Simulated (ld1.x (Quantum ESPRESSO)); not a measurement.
# Scattering properties, ultrasoft potential for neodymium

ld1.x (Quantum ESPRESSO) 7.5 input, shortened:

```
&input
   title='Nd', zed=60., rel=0, dft='PBE', iswitch=3,
   config='[Xe] 4f3.5 5d0.5 6s2 6p0'
 /
 &inputp
   pseudotype=3, tm=.true., lloc=-1, rcloc=1.70,
   nlcc=.false.,
   which_augfun='PSQ', rmatch_augfun_nc=.true.
 /
8
5S  1  0   2.00   0.00  2.05  2.75  0.0
6S  2  0   2.00   0.00  2.05  2.75  0.0
5P  2  1   6.00   0.00  2.25  2.65  0.0
6P  3  1   0.00   0.00  2.25  2.65  0.0
5D  3  2   0.50   0.00  3.05  3.70  0.0
5D  3  2   0.00   0.10  3.05  3.70  0.0
4F  4  3   3.50   0.00  1.05  1.30  0.0
4F  4  3   0.00   1.25  1.05  1.30  0.0
 &test
   configts(1)='4f3.5 5s2 5p6 5d0.5 6s2 6p0'
 /
```

The phase is arctan(r·u′/u) with u = r·R(r), unwrapped; energies in Ry, scanned from -5 to 5 Ry. A pole is an energy at which the radial function vanishes at the test radius. The pseudo phase is shifted by a multiple of π to meet the all-electron one at the reference energy, and phase errors are pseudo minus all-electron; the curves can meet again beyond the range given. Levels narrower than the energy grid can be missing from the lists of poles.

Problem. For each channel, where are the poles, and over which energies does the pseudopotential scatter like the atom?

Solution.

```json
{"channel": "s", "radius (bohr)": "4.00", "reference energy (Ry)": "-0.26", "poles, all-electron": "-2.77, 0.79, 4.85", "poles, pseudo": "-2.77, -0.53, 0.84", "unbroken range about the reference energy with phases within 0.05 rad": "-0.5 to 1.8", "phase error 1 Ry above the reference energy (rad)": "+0.011"}
{"channel": "p", "radius (bohr)": "4.00", "reference energy (Ry)": "-0.10", "poles, all-electron": "-1.67, 1.40", "poles, pseudo": "-1.67, 1.37, 4.71", "unbroken range about the reference energy with phases within 0.05 rad": "below 2.3", "phase error 1 Ry above the reference energy (rad)": "-0.004"}
{"channel": "d", "radius (bohr)": "4.00", "reference energy (Ry)": "-0.22", "poles, all-electron": "-0.00, 2.70", "poles, pseudo": "-0.49, -0.00, 3.22", "unbroken range about the reference energy with phases within 0.05 rad": "-0.5 to 0.9", "phase error 1 Ry above the reference energy (rad)": "+0.018"}
{"channel": "f", "radius (bohr)": "4.00", "reference energy (Ry)": "-0.56", "poles, all-electron": "-0.55, 1.74, 4.77", "poles, pseudo": "-0.55, 1.74, 4.78", "unbroken range about the reference energy with phases within 0.05 rad": "the whole range", "phase error 1 Ry above the reference energy (rad)": "+0.000"}
```

Note: ghost states, extra bound levels that the all-electron valence spectrum of the same l lacks: s at -7.3 eV, d at -6.7 eV (p not tested). A true bound ghost makes a file unfit for plane-wave use. Its overlap operator is not positive definite in a basis up to 400 Ry (lowest eigenvalue p -0.10), so the file is unfit for use: the generalised eigenproblem breaks down once the basis is large enough, and its test numbers describe a broken file.

Phases in the p channel:

```tsv
E (Ry)	all-electron	pseudo
-5.00	1.454	1.454
-4.48	1.447	1.447
-3.96	1.438	1.438
-3.44	1.427	1.427
-2.92	1.411	1.411
-2.40	1.389	1.389
-1.88	1.325	1.325
-1.36	-1.781	-1.781
-0.84	-1.872	-1.872
-0.32	-2.095	-2.095
0.20	-3.531	-3.533
0.72	-4.503	-4.507
1.24	-4.680	-4.686
1.76	-4.771	-4.784
2.28	-4.863	-4.908
2.80	-5.060	-5.453
3.32	-6.497	-7.511
3.84	-7.578	-7.744
4.36	-7.735	-7.820
4.88	-7.800	-7.868
```

Time and hardware: the calculation behind this took 2.3 s on one thread (processor not recorded).
